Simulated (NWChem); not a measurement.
System: GaH$_{3}$SF$_{2}$; SMILES of its parts S.[F][GaH][F]

```xyz
7

Ga    -0.3588     0.6321     0.0000
H     -1.8605     1.0035     0.0000
F      0.6472     0.7656     1.4476
F      0.6472     0.7656    -1.4476
S     -0.0259    -1.9371     0.0000
H      0.8732    -1.6938     0.9830
H      0.8732    -1.6938    -0.9830
```
Atoms are numbered in this order, from 1.

Computed with NWChem. Medium grid unless said otherwise, to which SCAN and Minnesota functionals are sensitive. Coordinates come from a PBE0/def2-SVP optimisation. Hybrids' shares of exact exchange are those that their runs print; pure functionals count as 0. The functionals differ in more than this share.

| row | share of exact exchange | highest occupied level (eV) |
|---|---|---|
| PBE/def2-SVP | 0.00 | -7.40 |
| N12/def2-SVP | 0.00 | -7.38 |
| B3LYP/def2-SVP | 0.20 | withheld |
| r2SCAN0/def2-SVP | 0.25 | -9.24 |
| PW6B95/def2-SVP | 0.28 | -9.05 |

### Question
Fit a straight line of the last column on the one before it, predict the withheld value, and compare with the run.

### Answer

1. Means of the 4 shown rows: x = 0.133, y = -8.268. Slope Σ(x − x̄)(y − ȳ)/Σ(x − x̄)² = -0.4622/0.07068 = -6.540; intercept -7.401.
2. The shown rows scatter about the line by 0.137 (root mean square); the largest residual is -0.20, at r2SCAN0/def2-SVP.
3. At x = 0.20 (B3LYP/def2-SVP; inside the shown range) the line gives -8.71.
4. The run gives -8.66, +0.05 from the line, 0.4 times the scatter.
